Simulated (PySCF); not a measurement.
The 43-electron isoelectronic series, non-relativistic

Calculated with PySCF 2.14 from differences of total energies of unrestricted determinants, without spin-orbit coupling. Each ion has its own even-tempered basis scaled to its charge (18s12p9d4f3g for the first); frozen: [Ar] 3d10. Ionisation energies in eV.

| ion | configuration | UHF | LDA | PBE | PBE0 | r2SCAN | MP2 (outer shells) | NIST (with spin-orbit, Breit and QED) |
| --- | --- | --- | --- | --- | --- | --- | --- | --- |
| Yb²⁷⁺ | [Kr] 4d7 (4F) | 1023.0 | 1024.9 | 1024.9 | 1024.9 | 1024.8 | 1023.4 | 1019 ± 4 (t) |
| Hf²⁹⁺ | [Kr] 4d7 (4F) | 1150.1 | 1151.9 | 1152.0 | 1152.0 | 1151.9 | 1150.4 | 1146 ± 4 (t) |
| W³¹⁺ | [Kr] 4d7 (4F) | 1283.9 | 1285.8 | 1285.9 | 1285.9 | 1285.8 | 1284.2 | 1283.4 ± 1.4 (s) |
| Os³³⁺ | [Kr] 4d7 (4F) | 1424.7 | 1426.7 | 1426.7 | 1426.7 | 1426.6 | 1424.9 | 1420 ± 5 (t) |
| Pt³⁵⁺ | [Kr] 4d7 (4F) | 1572.3 | 1574.3 | 1574.4 | 1574.4 | 1574.2 | 1572.5 | 1567 ± 5 (t) |
| Hg³⁷⁺ | [Kr] 4d7 (4F) | 1726.9 | 1729.0 | 1729.0 | 1729.1 | 1728.9 | 1727.1 | 1723 ± 4 (t) |
| Pb³⁹⁺ | [Kr] 4d7 (4F) | 1888.4 | 1890.5 | 1890.6 | 1890.6 | 1890.4 | 1888.6 | 1884 ± 4 (t) |
| Po⁴¹⁺ | [Kr] 4d7 (4F) | 2056.8 | 2059.0 | 2059.1 | 2059.1 | 2058.8 | 2057.0 | 2052 ± 4 (t) |
| Rn⁴³⁺ | [Kr] 4d7 (4F) | 2232.1 | 2234.3 | 2234.4 | 2234.4 | 2234.1 | 2232.2 | 2227 ± 4 (t) |
| Ra⁴⁵⁺ | [Kr] 4d7 (4F) | 2414.4 | 2416.6 | 2416.7 | 2416.7 | 2416.4 | 2414.5 | 2409 ± 4 (t) |

Each ion has its own basis, so a series isn't perfectly smooth.

NIST values marked (s) are semi-empirical, (t) theoretical. Open shells are high-spin determinants of the terms that Hund's rules give; for the heavier ions, far from LS coupling, these are not the ground levels.

All relativistic terms are absent from the calculated values; where these lie close to NIST, scalar and spin-orbit shifts of opposite sign can cancel.
